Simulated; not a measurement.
`[Cl][GeH2][NH][SiH](Cl)Cl` + `C#C[SiH](F)F` → `F[SiH](Cl)[NH][GeH2][Cl]` + `C#C[SiH](F)Cl`  (redistribution)

Computed with an electronic-structure code on PBE0-D4/def2-TZVP structures; ΔE is electronic, products minus reactants. CCSD(T)/CBS is the MP2 limit (def2-TZVPP, def2-QZVPP) plus CCSD(T) − MP2 in def2-TZVPP, frozen cores. DFT in def2-TZVPP. For Ge outer-core shells are correlated without core-valence functions, which leaves a few kJ/mol of doubt a bond. Scalar relativity is left out up to krypton. Each species was taken in one conformer, which may not be the lowest.

Is it downhill or uphill in electronic energy at CCSD(T)/CBS, and by how much? (Estimate.)

The calculation gave: Nearly level: ΔE = +0.01 eV.

What do these levels give: PBE0-D4, ωB97X-V, MP2/def2-TZVPP, CCSD/def2-TZVPP, SCS-MP2/def2-QZVPP, CCSD/CBS(def2)? (Best estimate.)

The program gave: PBE0-D4 0.00, ωB97X-V -0.01, MP2/def2-TZVPP 0.02, CCSD/def2-TZVPP 0.01, SCS-MP2/def2-QZVPP 0.01, CCSD/CBS(def2) 0.01 eV.

Largest T1 diagnostic among the species: 0.013.

Wall times of runs on species here: PBE0-D4/def2-TZVP vibrational analysis (2 runs), 67 to 80 s each. They ran on 2 threads (processor not recorded). Development build of the program.
